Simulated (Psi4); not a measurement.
CH₃Te, charge +1, singlet, at a GFN2-xTB geometry (a state made from the parent by changing its charge) (all electrons, no relativity). Base run: HF/3-21G run with Psi4 1.11.

Here is a job for Psi4.
```
memory 2 GB

molecule mol {
1 1
  C    -1.785852   -0.113509    0.031210
  Te    0.329673    0.016821   -0.004335
  H    -2.161481   -0.847544   -0.699403
  H    -2.169326   -0.241435    1.056043
  H    -2.097054    0.895318   -0.318501
}

set basis 3-21g
set reference rhf
set scf_type pk

energy('scf')
print_variables()
```

Each row names what was changed in the base input (with any setting that the change needs).

| change | ΔE vs base (eV) | point group used | SCF cycles |
|---|---|---|---|
| base | 0.00 | c1 | 8 |
| molecule keys = symmetry c1, no_reorient, no_com | 0.00 | c1 | 8 |
| molecule keys = no_reorient | 0.00 | c1 | 8 |
| jitter_ang = 0.002 | 0.01 | c1 | 8 |
| molecule keys = symmetry c1 | 0.00 | c1 | 8 |
